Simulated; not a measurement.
A set of 12 reactions (ligand exchange), with CCSD(T)/CBS values in kJ/mol:

```json
{"reaction": "`[AlH2][NH]C#C[SiH3]` + `O[Si](O)(O)O` → `O[Si](O)(O)[O][AlH2]` + `NC#C[SiH3]`", "ΔE": "-51.9"}
{"reaction": "`[AlH2]/[N]=C\\[SiH3]` + `[SiH3]C#CS` → `[SiH3]C#CS[SiH3]` + `C=[N][AlH2]`", "ΔE": "-73.0"}
{"reaction": "`[SiH3][O][Cd][O][SiH3]` + `[OH][SnH3]` → `[SiH3][O][SnH3]` + `[OH][Cd][O][SiH3]`", "ΔE": "-1.8"}
{"reaction": "`O=COC[SiH2]Cl` + `BN[SiH2][SiH3]` → `BN([SiH2][SiH3])[SiH2]Cl` + `COC=O`", "ΔE": "-73.7"}
{"reaction": "`NBF` + `N=CO` → `O/C=N/BF` + NH₃", "ΔE": "44.2"}
{"reaction": "`[F][Ge]([F])([F])[Br]` + H₂Se → `[F][Ge]([F])([F])[SeH]` + HBr", "ΔE": "8.3"}
{"reaction": "`CBN([SiH3])[SiH3]` + `C=C=C(O)Cl` → `C=C=C(Cl)O[SiH3]` + `CBN[SiH3]`", "ΔE": "-46.0"}
{"reaction": "`[OH][In]([F])[Br]` + CH₃OH → `C[O][In]([OH])[Br]` + H–F", "ΔE": "23.6"}
{"reaction": "`O[SiH2][Se][SiH3]` + `[CH3][Al]([OH])[SiH3]` → `[CH3][Al]([SiH3])[O][SiH3]` + `O[SiH2][SeH]`", "ΔE": "-40.4"}
{"reaction": "`BCC(B)C` + `C[SiH2]N` → `BN[SiH2]C` + `BC(C)C`", "ΔE": "-121.7"}
{"reaction": "`[CH3][GaH][Se]C` + `[AsH3]` → `C[Se][AsH2]` + `[CH3][GaH2]`", "ΔE": "87.8"}
{"reaction": "`O[P](O)[GeH3]` + `OC(O)F` → `OC(F)[O][GeH3]` + `OPO`", "ΔE": "-29.6"}
```

Computed with an electronic-structure code on PBE0-D4/def2-TZVP structures; ΔE is electronic, products minus reactants. CCSD(T)/CBS is the MP2 limit (def2-TZVPP, def2-QZVPP) plus CCSD(T) − MP2 in def2-TZVPP, frozen cores. This one scheme is used for every species. Double bonds are as drawn, so ΔE can hold a change between cis and trans. Functionals use def2-TZVPP. B3LYP here is the variant with VWN-RPA as its local correlation; programs differ in this. Elements past krypton have def2 core potentials. For As, Br, Cd, Ga, Ge, In, Se, Sn outer-core shells are correlated without core-valence functions, which leaves a few kJ/mol of doubt a bond. Scalar relativity is left out up to krypton. One conformer a species, not always the lowest.

**Question.** Give the mean, mean absolute and largest difference (level minus CCSD(T)/CBS, kJ/mol) for: PBE-D4, r2SCAN-D4, ωB97X-V, ωB97M-V, PBE, r2SCAN, B3LYP, HF/def2-TZVPP, MP2/def2-TZVPP, CCSD(T)/def2-TZVPP, HF/def2-QZVPP, SCS-MP2/def2-QZVPP, MP2/CBS(def2), CCSD/CBS(def2). (An estimate is asked.)

**Answer.** The calculation gave: 
```
             level  mean  mean absolute  largest
            PBE-D4   5.4            8.4     18.2
         r2SCAN-D4   2.3            3.7     10.9
           ωB97X-V   0.2            3.7     12.2
           ωB97M-V   0.9            2.7     10.8
               PBE   5.9            8.8     18.5
            r2SCAN   2.5            4.1     12.2
             B3LYP  -1.1            7.7    -19.8
     HF/def2-TZVPP  -7.9           15.5    -58.0
    MP2/def2-TZVPP  -0.8            3.4      8.4
CCSD(T)/def2-TZVPP  -0.2            2.0     -4.9
     HF/def2-QZVPP  -8.4           16.1    -57.3
SCS-MP2/def2-QZVPP  -2.9            4.0    -11.5
     MP2/CBS(def2)  -0.5            3.5     11.9
    CCSD/CBS(def2)  -1.1            2.1     -8.5
```

The largest T1 diagnostic in the set is 0.016, for `[OH][Cd][O][SiH3]` (customary mark 0.02).

CCSD(T)/CBS is a level of theory with its own doubt, and the functionals carry their triple-zeta basis error, so these figures describe this set and don't rank the functionals.

Wall times of runs on species here (2 to 15 atoms): PBE-D4/def2-TZVPP single point (48 runs), 0.2 to 7 s each on 2 to 4 threads, plus one NVIDIA H100 GPU for 3 of the runs; r2SCAN-D4/def2-TZVPP single point (48 runs), 0.5 to 9.5 s each on 2 to 4 threads, plus one NVIDIA H100 GPU for 3 of the runs; wB97X-V/def2-TZVPP single point (48 runs), 0.4 to 18 s each on 2 to 4 threads, plus one NVIDIA H100 GPU for 3 of the runs; MP2/def2-QZVPP single point (37 runs), 4.2 to 64 s each on 2 to 4 threads, plus one NVIDIA H100 GPU for 4 of the runs; CCSD(T)/def2-QZVPP single point (11 runs), 0.75 s to 9.2 min each on 2 to 4 threads, plus one NVIDIA H100 GPU for 2 of the runs; PBE0-D4/def2-TZVP vibrational analysis (42 runs), 1.2 s to 6 min each on 2 to 4 threads, plus one NVIDIA H100 GPU for 2 of the runs. They ran on various AMD EPYC, Arm Neoverse and Intel Xeon processors (where recorded). Some hosts and some GPUs were shared with other jobs. The program was a development build.
